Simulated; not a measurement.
Consider the formal loss of a carbene: `FBSCF` → `[CH]F` + `FBS`.

Gas-phase electronic energies from the program, PBE0-D4/def2-TZVP geometries. CCSD(T)/CBS is the MP2 limit (def2-TZVPP, def2-QZVPP) plus CCSD(T) − MP2 in def2-TZVPP, frozen cores. This one scheme is used for every species. Functionals use def2-TZVPP. Each species was taken in one conformer, which may not be the lowest.

```
species  PBE-D4 energy (Eh)
`FBSCF`          -662.38472
`[CH]F`          -138.31870
  `FBS`          -523.92309
```

**Question.** Work out ΔE.

**Answer.** ΔE = (-138.31870) + (-523.92309) − (-662.38472) = 0.14293 Eh = +89.7 kcal/mol. CCSD(T)/CBS gives +84.7 kcal/mol.

**Question.** What do rigid-rotor, harmonic-oscillator terms from PBE0-D4/def2-TZVP frequencies (298.15 K, 1 bar) make of the CCSD(T)/CBS value? (Estimate.)

**Answer.** Computed: ΔZPE = -6.5 kcal/mol, ΔH = +79.3 kcal/mol, ΔS = 165 J/(mol·K), ΔG = +67.5 kcal/mol.

Largest T1 diagnostic among the species: 0.018.

In def2-TZVPP, CCSD(T) changes the Hartree–Fock value by +9.8 kcal/mol (the triples alone add +1.0 kcal/mol) and MP2 changes it by +16.7 kcal/mol. The D4 term adds +2.6 kcal/mol with B3LYP and +1.3 kcal/mol with PBE0; it sums over pairs of atoms, weighted by their polarisabilities, and B3LYP, whose exchange is more repulsive, gets the larger term.

B3LYP here is the variant with VWN-RPA as its local correlation; programs differ in this.

Wall-clock times of runs on species here (3 to 8 atoms): PBE0-D4/def2-TZVPP single point (3 runs), 0.65 to 3.8 s each; CCSD(T)/def2-TZVPP single point (3 runs), 1.8 s to 2.3 min each; PBE0-D4/def2-TZVP vibrational analysis (3 runs), 5.5 s to 2.3 min each; CCSD(T)/def2-QZVPP single point (2 runs), 8.5 s to 3.1 min each. They ran on 2 threads of Arm Neoverse V1 (where recorded). Some hosts were shared with other jobs. The program was a development build.
